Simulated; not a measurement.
Reactions of C₄H₈O (`CC=COC`).

Computed with an electronic-structure code on PBE0-D4/def2-TZVP structures; ΔE is electronic, products minus reactants. CCSD(T)/CBS adds triple-zeta CCSD(T) − MP2 to the extrapolated MP2 energy (def2 sets, frozen cores). This one scheme is used for every species, atoms too. For atomizations the MP2-based limit and the directly extrapolated one differ by several kJ/mol either way, and by 10 to 25 for some Ge, Se and Sn compounds, so smaller differences from it don't rank the levels. Double bonds are as drawn, so ΔE can hold a change between cis and trans. DFT in def2-TZVPP. No spin–orbit coupling; open shells (•) take unrestricted orbitals. Spin–orbit coupling would lower the free atoms: a little for C, O. Elements past krypton have def2 core potentials. Bonds to As, W are less sure, by a few kJ/mol each and by 10 to 20 or more in all where they break to atoms, as the def2 sets lack core-valence functions. Scalar relativity is left out up to krypton. Each species was taken in one conformer, which may not be the lowest.

| reaction | CCSD(T)/CBS(def2) (kcal/mol) |
| --- | --- |
| `C/C=C\OC` → `CC1COC1` | 3.0 |
| `C/C=C\OC` → 4 C• + 8 H• + O• | 1246.0 |
| `C/C=C\OC` + `O[AsH2]` → `CO[AsH2]` + `C=COC` | 10.2 |
| `C/C=C\OC` → `OCC1CC1` | ? |
| `C/C=C\OC` → `CCCC=O` | -19.3 |
| `C/C=C\OC` + `C[N](C)[W]([OH])(=[S])=[S]` → `C[O][W](=[S])(=[S])[N](C)C` + `C=COC` | 9.7 |
| `C/C=C\OC` + HCl → `CO/C=C/Cl` + CH₄ | 6.8 |
| `C/C=C\OC` → `C=COCC` | ? |

Question: Fill in the missing values. (Estimate.)

Answer: The calculation gave: `C/C=C\OC` → `OCC1CC1`: -1.3 kcal/mol; `C/C=C\OC` → `C=COCC`: -3.7 kcal/mol.

Largest T1 diagnostic: 0.021, for `C[N](C)[W]([OH])(=[S])=[S]`.

Wall-clock times of runs on species here (2 to 17 atoms): PBE0-D4/def2-TZVPP single point (13 runs), 0.2 to 8 s each on 2 to 4 threads, plus one NVIDIA H100 GPU for 2 of the runs; PBE0-D4/def2-TZVP vibrational analysis (9 runs), 1.5 s to 2.7 min each on 2 to 4 threads, plus one NVIDIA H100 GPU for one of the runs. They ran on various AMD EPYC, Arm Neoverse and Intel Xeon processors (where recorded). Some hosts and some GPUs were shared, so the times are rough. The program was a development build.
